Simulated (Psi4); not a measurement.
NP, triplet (typed; the unrestricted solution is spin-contaminated), geometry from GFN2-xTB (a higher spin typed on purpose: for a closed-shell molecule this is an excited state); CCSD/aug-cc-pVDZ (Psi4 1.11).

This input is right and runs as meant.

Input for Psi4:
```
memory 2 GB

molecule {
0 3
  N    -0.00000000   -0.00000000   -1.04207804
  P     0.00000000    0.00000000    0.48630309
}

set basis aug-cc-pvdz
set reference uhf

energy('ccsd')
print_variables()
```

It converges to -395.31518 Eh.

Edit:
```diff
-  P     0.00000000    0.00000000    0.48630309
+P     0.00000000    0.00000000   -0.35430653
 }
```

Question: Predict the outcome of the edited job.

Answer: Atom 2 was placed far too close to atom 1. The run ends without an error, but with the wrong result: -390.54089 Eh against -395.31518 Eh for the correct input (4.77 Eh). Signs: nuclear repulsion 80.79 Eh in place of 36.35 Eh; <S^2> 2.01 in place of 2.40.

Edit:
```diff
 0 3
-  N    -0.00000000   -0.00000000   -1.04207804
-  P     0.00000000    0.00000000    0.48630309
+N    -0.00000000   -0.00000000   -1.96924210
+P     0.00000000    0.00000000    0.91897965
 }
```

Question: What happens when this is run?

Answer: Coordinates in bohr were typed where the program reads ångström. The run stops with an error: `Fatal Error: Coupled Cluster wave function not converged.`.

Edit:
```diff
 set reference uhf
+set docc [12, 1]
```

Question: What happens when this is run?

Answer: docc doesn't fit the electrons and irreps. The program stops before any SCF cycle: `Fatal Error: Input DOCC array has the wrong dimensions`.

Edit:
```diff
 0 3
-  N    -0.00000000   -0.00000000   -1.04207804
+N    -0,00000000   -0.00000000   -1.04207804
```

Question: Predict the outcome of the edited job.

Answer: A coordinate of atom 1 has a decimal comma. The program stops before any SCF cycle: `qcelemental.exceptions.MoleculeFormatError: Unprocessable Molecule remnants under [psi4, xyz, xyz+, psi4+]:`.
